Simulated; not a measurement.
Isolated molecules relaxed with PBE0-D4/def2-TZVP; ΔE leaves out vibrations. CCSD(T)/CBS is the MP2 limit (def2-TZVPP, def2-QZVPP) plus CCSD(T) − MP2 in def2-TZVPP, frozen cores. DFT in def2-TZVPP. B3LYP here is the variant with VWN-RPA as its local correlation; programs differ in this. For Ga, Se outer-core shells are correlated without core-valence functions, which leaves a few kJ/mol of doubt a bond. Scalar relativity is left out up to krypton. One conformer a species, not always the lowest.

Reaction (ligand exchange at the Si–C bond): `NC([SiH3])[SeH]` + `[OH][GaH][F]` → `[F][GaH][O][SiH3]` + `NC[SeH]`

`NC([SiH3])[SeH]`:

Cartesian coordinates in Å:
```
N -1.632 -0.517 0.126
C -0.346 -0.032 0.598
Si 0.765 0.690 -0.749
Se 0.527 -1.578 1.471
H -1.538 -1.064 -0.721
H -2.268 0.250 -0.051
H -0.533 0.702 1.384
H 2.105 1.078 -0.232
H 0.099 1.892 -1.328
H 0.915 -0.336 -1.815
H 1.905 -1.086 1.317
```

`[OH][GaH][F]`:

```xyz
5

O    -0.776   -1.037    0.172
Ga    0.217    0.424    0.030
F    -0.259    1.625    1.204
H    -0.554   -1.730   -0.453
H     1.372    0.718   -0.953
```

`[F][GaH][O][SiH3]`:

Z-matrix (Å, degrees):
```
Si
O 1 1.639
H 1 1.485 2 108.0
H 1 1.487 2 111.0 3 -119.5
H 1 1.487 2 111.0 3 119.5
Ga 2 1.763 1 138.2 3 179.9
F 6 1.751 2 113.0 1 0.1
H 6 1.537 2 125.1 1 -179.9
```

`NC[SeH]`:

Cartesian coordinates in Å:
```
N -0.323 0.231 -1.109
C 0.236 0.392 0.208
Se 1.252 -1.185 0.778
H -0.759 1.091 -1.420
H -1.021 -0.502 -1.125
H -0.474 0.597 1.016
H 0.967 1.201 0.191
H 0.121 -1.826 1.461
```

```tsv
level	ΔE (kJ/mol)	difference from CCSD(T)/CBS
PBE-D4	-98.1	17.0
r2SCAN-D4	-113.5	1.6
PBE0-D4	-107.7	7.4
B3LYP-D4	-117.3	-2.2
ωB97X-V	-117.5	-2.4
ωB97M-V	-115.3	-0.2
B2PLYP	-122.5	-7.4
PBE	-101.9	13.2
r2SCAN	-114.5	0.6
PBE0	-110.9	4.2
B3LYP	-123.5	-8.4
HF/def2-TZVPP	-151.0	-35.9
MP2/def2-TZVPP	-117.0	-1.9
SCS-MP2/def2-TZVPP	-123.5	-8.4
CCSD/def2-TZVPP	-122.6	-7.5
CCSD(T)/def2-TZVPP	-117.2	-2.1
HF/def2-QZVPP	-152.6	-37.5
MP2/def2-QZVPP	-116.4	-1.3
SCS-MP2/def2-QZVPP	-122.9	-7.8
HF/CBS(def2)	-152.8	-37.7
MP2/CBS(def2)	-114.9	0.2
CCSD/CBS(def2)	-120.5	-5.4
CCSD(T)/CBS	-115.1	0
```

Largest T1 diagnostic among the species: 0.015.

From PBE to PBE0 (25 % exact exchange), in def2-TZVPP and without D4, ΔE moves by −9.1 kJ/mol. The D4 term adds +6.2 kJ/mol with B3LYP and +3.3 kJ/mol with PBE0; it sums over pairs of atoms, weighted by their polarisabilities, and B3LYP, whose exchange is more repulsive, gets the larger term.

CCSD(T)/CBS has its own doubt, a few kJ/mol and more with outer-core shells, so smaller differences from it don't rank the levels.

Wall times of runs on species here (5 to 11 atoms): PBE-D4/def2-TZVPP single point (4 runs), 2 to 3 s each on 2 to 4 threads; B3LYP-D4/def2-TZVPP single point (4 runs), 2.8 to 6.5 s each on 2 to 4 threads; B97M-V/def2-TZVPP single point (3 runs), 5.5 to 11 s each on 2 threads; wB97M-V/def2-TZVPP single point (4 runs), 8 to 13 s each on 2 to 4 threads; PBE0-D4/def2-TZVP relaxation (4 runs), 19 to 51 s each on 2 to 4 threads, plus one NVIDIA H100 GPU for one of the runs; CCSD(T)/def2-TZVPP single point (4 runs), 3.7 s to 3 min each on 2 to 4 threads, plus one NVIDIA H100 GPU for one of the runs. They ran on AMD EPYC 7R13 or Arm Neoverse V1 (where recorded). Some hosts and some GPUs were shared, so the times are rough. The program was a development build.
